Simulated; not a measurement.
`O[SiH2]S[SiH2][SiH3]` + `[NH2][ZnH]` → `O[SiH2][NH][ZnH]` + `[SiH3][SiH2]S`  (ligand exchange at the Si–S bond)

Isolated molecules relaxed with PBE0-D4/def2-TZVP; ΔE leaves out vibrations. CBS: MP2 limit from def2 TZ/QZ plus the TZ coupled-cluster correction, frozen cores. Functionals use def2-TZVPP. B3LYP here is the variant with VWN-RPA as its local correlation; programs differ in this. Scalar relativity is left out up to krypton. One conformer a species, not always the lowest.

(1) Is it downhill or uphill in electronic energy at CCSD(T)/CBS, and by how much? (Estimate.)

(2) What do these levels give: PBE0-D4, B3LYP-D4, ωB97X-V, ωB97M-V, r2SCAN, MP2/def2-TZVPP, SCS-MP2/def2-TZVPP, CCSD/def2-TZVPP, HF/def2-QZVPP, MP2/def2-QZVPP, SCS-MP2/def2-QZVPP, CCSD/CBS(def2)? (An estimate is asked.)

Largest T1 diagnostic among the species: 0.016.

## Answers

(1) The program gave: Downhill: ΔE = -3.7 kcal/mol.

(2) The calculation gave: PBE0-D4 -1.7, B3LYP-D4 -2.9, ωB97X-V -3.8, ωB97M-V -3.8, r2SCAN -3.4, MP2/def2-TZVPP -3.4, SCS-MP2/def2-TZVPP -4.7, CCSD/def2-TZVPP -5.6, HF/def2-QZVPP -8.4, MP2/def2-QZVPP -2.8, SCS-MP2/def2-QZVPP -4.0, CCSD/CBS(def2) -4.4 kcal/mol.

In def2-TZVPP, CCSD(T) changes the Hartree–Fock value by +3.5 kcal/mol (the triples alone add +0.8 kcal/mol) and MP2 by +4.9 kcal/mol. From PBE to PBE0 (25 % exact exchange), in def2-TZVPP and without D4, ΔE moves by −1.6 kcal/mol. The D4 term adds +1.3 kcal/mol with B3LYP and +0.8 kcal/mol with PBE0; it sums over pairs of atoms, weighted by their polarisabilities, and B3LYP, whose exchange is more repulsive, gets the larger term.

Wall-clock times of runs on species here (5 to 13 atoms): PBE0-D4/def2-TZVPP single point (4 runs), 1.3 to 6.5 s each; wB97X-V/def2-TZVPP single point (4 runs), 3.3 to 15 s each; PBE0-D4/def2-TZVP relaxation (4 runs), 9 to 79 s each; CCSD(T)/def2-TZVPP single point (2 runs), 47 s to 16 min each. They ran on 2 to 4 threads of Arm Neoverse V1 (where recorded). Some hosts were shared with other jobs. The program was a development build.
